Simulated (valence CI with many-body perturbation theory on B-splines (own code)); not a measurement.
Results of a calculation; reference values are marked as such.
## Cf⁶⁶⁺: what the settings do

Level of theory: relativistic CI+MBPT: four valence electrons over a frozen Dirac-Fock core [Ar] 3d10, radial functions for each j: 6 s, 6 p, 5 d, 3 f, 1 g, with the one-electron correlation potential Σ1 (screened to all orders), the two-electron term Σ2, the three-electron term Σ3, Breit, model QED; selected single and double excitations, second order for the rest, scaled by the run's own slope (own B-spline code, finite nucleus).

The last digits are not significant, and no measured levels were compared; by estimate large intervals hold to a few tenths of a per cent, small ones and those within an open d or f shell to about a per cent.

The reference run has the lowest level (4s^2 4p1/2^2) J=0 and an ionisation energy of 5100.30 eV. Its largest variational space holds 9998 state functions.

Levels are named by their leading jj configuration (3d3/2^4 stands for four electrons in 3d with j = 3/2), which in mixed levels can hold well under half, so a name can repeat and another be missing.

Changed runs:
A. three-electron term on → off; Breit term on → off; QED terms on → off
B. scale of Σ2 1 → 0; shift of the energy in Σ1 (hartree) 0 → -40.833
C. screening of Σ1 on → off
D. correlating orbitals by l 3 3 3 2 1 → 0 0 0 0 0 (bad on purpose)

Excitation energies of the reference run in cm⁻¹, and shifts in cm⁻¹:

```tsv
Level	Reference	A	B	C	D
(4s^2 4p1/2 4p3/2) J=1	3509810	+37285	-3813	+213	-642
(4s^2 4p1/2 4p3/2) J=2	3559640	+38498	-3255	+212	-194
(4s 4p1/2^2 4p3/2) J=2	4848080	+41339	-3500	+163	-775
(4s 4p1/2^2 4p3/2) J=1	5019170	+41077	+1941	+161	-145
(4s^2 4p1/2 4d3/2) J=2	5448770	+50515	-1673	+115	-105
(4s^2 4p1/2 4d3/2) J=1	5683600	+49659	+8830	+119	+1211
(4s^2 4p1/2 4d5/2) J=2	6276170	+59844	+3983	+197	+160
(4s^2 4p1/2 4d5/2) J=3	6290260	+61703	+2647	+197	+669
(4s 4p1/2^2 4d3/2) J=1	6802130	+51887	-604	+65	-218
(4s 4p1/2^2 4d3/2) J=2	6851600	+53126	-198	+66	+189
(4s^2 4p3/2^2) J=2	7109330	+74831	-6798	+425	-670
(4s^2 4p3/2^2) J=0	7219580	+73680	-5552	+425	+48
Ionisation energy (eV)	5100.30	+10.21	-1.01	+0.09	-0.35
```

Time and hardware: 4 timed runs behind this took 13 to 21 s of wall time each, on one thread of Arm Neoverse V2. The hosts were shared with other jobs.
